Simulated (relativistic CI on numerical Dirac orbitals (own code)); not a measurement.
Calculated at this level of theory: Dirac-Coulomb-Breit CI, separate exchange-only KLI orbitals for each configuration, QED by a radiative potential, unscaled Slater integrals (own radial code, finite nucleus).

The strongest absorption lines from the ground level of an ion, among the configurations computed and to levels below about 794 eV (vacuum wavelength in Å, gf): 20.632 (3.1), 20.654 (3), 21.333 (5.5), 22.061 (1.7), 40.368 (7.8), 45.460 (2.1), 46.302 (3.9), 47.296 (2.5).

Q: Which ion is it?
A. Og47+
B. Og49+
C. Og51+
D. Fl45+

A: B. Og49+ has 69 electrons and the ground level 5s2 5p6 5d 2D_3/2; the strongest line goes to 5s2 5p6 5f 2F°_5/2. The pattern of lines fixes the number of electrons, and along that sequence the line energies rise steadily with the charge (about as its square where n changes within one kind of shell, about linearly where n is kept but much faster in heavy ions where fine structure, which grows about as Z⁴, sets the gap, and irregularly where shells cross), which fixes Z. Configurations outside the model, such as inner-shell arrays, can give stronger lines. At this charge energies of transitions that change n are usually good to better than 1 %, and those within a shell (Δn = 0) to a few per cent.

LS names give the leading component of a level, which can be under half, so a name can repeat, a term be missing and a line seem to break the LS rules.

The calculation behind this took 1.7 s on one thread of Intel Xeon 6975P-C (Granite Rapids). The host was shared, so the time is rough.
